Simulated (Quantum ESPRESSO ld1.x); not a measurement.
Task: The mean radii <r> (bohr) of the occupied orbitals of an atom or ion are listed with their occupations. Calculated with ld1.x of Quantum ESPRESSO 7.5: Dirac Kohn-Sham, B86b exchange with PBE correlation, spin-unpolarised, spherical densities, point nucleus.

| orbital | occ. | <r> |
|---|---|---|
| 1s1/2 | 2 | 0.01237 |
| 2s1/2 | 2 | 0.05106 |
| 2p1/2 | 2 | 0.04099 |
| 2p3/2 | 4 | 0.05209 |
| 3s1/2 | 2 | 0.1334 |
| 3p1/2 | 2 | 0.1249 |
| 3p3/2 | 4 | 0.1448 |
| 3d3/2 | 4 | 0.1244 |
| 3d5/2 | 6 | 0.1301 |
| 4s1/2 | 2 | 0.2883 |
| 4p1/2 | 2 | 0.2858 |
| 4p3/2 | 4 | 0.3239 |
| 4d3/2 | 4 | 0.3182 |
| 4d5/2 | 6 | 0.3292 |
| 4f5/2 | 6 | 0.3131 |
| 4f7/2 | 8 | 0.3184 |
| 5s1/2 | 2 | 0.5889 |
| 5p1/2 | 2 | 0.6080 |
| 5p3/2 | 4 | 0.6875 |
| 5d3/2 | 4 | 0.7527 |
| 5d5/2 | 6 | 0.7793 |
| 6s1/2 | 2 | 1.258 |
| 6p1/2 | 2 | 1.375 |
| 6p3/2 | 4 | 1.580 |
| 5f5/2 | 6 | 1.043 |
| 5f7/2 | 1 | 1.066 |
| 7s1/2 | 1 | 2.724 |

Name the element and its charge. Open shells, if any, fill j = l - 1/2 first.

Result: Z = 98, californium, charge +4: Cf4+ in [Rn] 5f7 7s1. The 1s radius gives Z: for a bare nucleus <r> = (2 gamma + 1)/(2Z) with gamma = sqrt(1 - (Z/c)^2), 0.01223 bohr for Z = 98, and screening makes it slightly larger (0.01237 here). The occupations add up to 94, and the charge is Z minus that.

Run time: the run behind this took 1 s on one thread (processor not recorded).
